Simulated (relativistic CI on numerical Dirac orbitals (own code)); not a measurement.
**Radial parameters of Hs88+**

Method of calculation: Dirac-Coulomb-Breit CI, separate exchange-only KLI orbitals for each configuration, model QED (radiative potential, 1s self-energy scaled to tabulated hydrogen-like ionisation energies), unscaled Slater integrals (own radial code, finite nucleus).

Slater integrals F^k, G^k are unscaled and averaged over j, outside the closed core [Ne]; ζ comes from projecting the Hamiltonian with its Breit term on Σ l·s of the shell.

- 3s2 3p6 3d2: F^2(3d,3d) = 972480, F^4(3d,3d) = 628470, ζ(3d) = 1.4119e+06 cm⁻¹; <r>(3d) = 0.105, <r^2>(3d) = 0.01276 (bohr units).
- 3s2 3p5 3d3: ζ(3p) = 1.2608e+07, F^2(3d,3d) = 971930, F^4(3d,3d) = 628100, F^2(3p,3d) = 847540, G^1(3p,3d) = 899320, G^3(3p,3d) = 597880, ζ(3d) = 1.4058e+06 cm⁻¹; <r>(3p) = 0.1138, <r^2>(3p) = 0.01522, <r>(3d) = 0.1051, <r^2>(3d) = 0.01278 (bohr units).
- 3s 3p6 3d3: F^2(3d,3d) = 971890, F^4(3d,3d) = 628070, G^2(3s,3d) = 762090, ζ(3d) = 1.411e+06 cm⁻¹; <r>(3s) = 0.1092, <r^2>(3s) = 0.01381, <r>(3d) = 0.1051, <r^2>(3d) = 0.01278 (bohr units).

Problem. Give the Racah parameters of the d shell in 3s2 3p6 3d2.

Solution. B = F²/49 − 5F⁴/441 = 12721 cm⁻¹ and C = 35F⁴/441 = 49879 cm⁻¹.

Averages of the first 10 configurations, taken without configuration mixing, which lowers the lowest level and can move excited configurations by several eV; other configurations of the list can lie among them:

| Configuration | Parity | States | Average energy above the lowest level (eV) |
| --- | --- | --- | --- |
| 3s2 3p6 3d2 | even | 45 | 535.5 |
| 3s2 3p5 3d3 | odd | 720 | 2050.7 |
| 3s 3p6 3d3 | even | 240 | 4028.3 |
| 3s2 3p6 3d 4s | even | 20 | 5066.4 |
| 3s2 3p6 3d 4p | odd | 60 | 5833.2 |
| 3s2 3p6 3d 4d | even | 100 | 6443.9 |
| 3s2 3p5 3d2 4s | odd | 540 | 6567.1 |
| 3s2 3p6 3d 4f | odd | 140 | 6726.9 |
| 3s2 3p6 4s2 | even | 1 | 9656.9 |
| 3s2 3p5 3d2 4p | even | 1620 | 7334.6 |

Timing: the run behind this took 1.4 s of wall time on one thread of Arm Neoverse N1. The host was shared, so the time is rough.
